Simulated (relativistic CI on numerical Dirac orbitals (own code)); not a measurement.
Method of calculation: Dirac-Coulomb-Breit CI, orbitals from a KLI potential per configuration, QED by a radiative potential, unscaled Slater integrals (own radial code, finite nucleus).

The strongest absorption lines from the ground level of an ion, among the configurations computed and to levels below about 4780 eV (vacuum wavelength in nm, gf): 0.25925 (0.25), 0.59191 (1.3), 0.59769 (1.1), 0.59951 (1.6), 0.62908 (0.17), 1.6549 (0.97), 1.6698 (0.49), 1.7682 (0.073).

Problem. Which ion is it?
A. Mc98+
B. Md84+
C. Md82+
D. Fr70+

Solution. B. Md84+ has 17 electrons and the ground level 3s2 3p5 2P°_3/2; the strongest line goes to 3s2 3p4 3d 2D_5/2. The pattern of lines fixes the number of electrons, and along that sequence the line energies rise steadily with the charge (about as its square where n changes within one kind of shell, about linearly where n is kept but much faster in heavy ions where fine structure, which grows about as Z⁴, sets the gap, and irregularly where shells cross), which fixes Z. Configurations outside the model, such as inner-shell arrays, can give stronger lines. At this charge energies of transitions that change n are usually good to better than 1 %, and those within a shell (Δn = 0) to a few per cent.

LS names give the leading component of a level, which can be under half, so a name can repeat, a term be missing and a line seem to break the LS rules.

Time and hardware: the calculation behind this took 2.1 s of wall time on one thread of Arm Neoverse N1. The host was shared with other jobs.
